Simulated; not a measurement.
Harmonic frequencies (cm⁻¹) at PBE0-D4/def2-TZVP from the program: 38, 114, 138, 185, 363, 402, 478, 531, 629, 645, 655, 710, 785, 838, 853, 925, 1210, 1340, 1433, 1440, 2185, 2200, 3032, 3040, 3117, 3144, 3145.

Q: Which molecule is it?
A. `[AlH2][CH]1C[SiH2]1`
B. `[CH3][Al]1[CH2][SiH2]1`
C. `[CH2]1[AlH][CH2][SiH2]1`
D. `C[SiH]1[CH2][AlH]1`

A: B.

Wall-clock times of runs on species here: PBE0-D4/def2-TZVP vibrational analysis (4 runs), 2.1 to 3.7 min each. They ran on 2 to 4 threads of AMD EPYC 9B14 or Arm Neoverse V1 (where recorded). Some shared hosts; development build.
